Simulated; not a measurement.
The same ligand exchange along the group B, Ga, In.

Program: an electronic-structure code. Geometries: PBE0-D4/def2-TZVP. ΔE: electronic, gas phase. CBS: MP2 limit from def2 TZ/QZ plus the TZ coupled-cluster correction, frozen cores. This one scheme is used for every species. Functionals use def2-TZVPP. Elements past krypton have def2 core potentials. For Ga, In outer-core shells are correlated without core-valence functions, which leaves a few kJ/mol of doubt a bond. Scalar relativity is left out up to krypton. Each species was taken in one conformer, which may not be the lowest.

| reaction | ωB97M-V (kJ/mol) | r2SCAN-D4 (kJ/mol) |
| --- | --- | --- |
| `COB(C)N` + NH₃ → `CB(N)N` + CH₃OH | 31 | 32 |
| `C[O][Ga]([CH3])[NH2]` + NH₃ → `[CH3][Ga]([NH2])[NH2]` + CH₃OH | 24 | 28 |
| `C[O][In]([CH3])[NH2]` + NH₃ → `[CH3][In]([NH2])[NH2]` + CH₃OH | 23 | 28 |

(1) Give the CCSD(T)/CBS values in the same order. (An estimate is asked.)

Largest T1 diagnostic: 0.015, for `C[O][In]([CH3])[NH2]`.

Answers

(1) The program gave: 31, 22, 24 kJ/mol.

Wall times of runs on species here: PBE0-D4/def2-TZVP vibrational analysis (8 runs), 7.5 s to 3.9 min each. They ran on 2 to 4 threads of AMD EPYC 7R13 or Intel Xeon Platinum 8488C (where recorded), plus one NVIDIA H100 GPU for 2 of the runs. Some shared hosts and GPUs; development build.
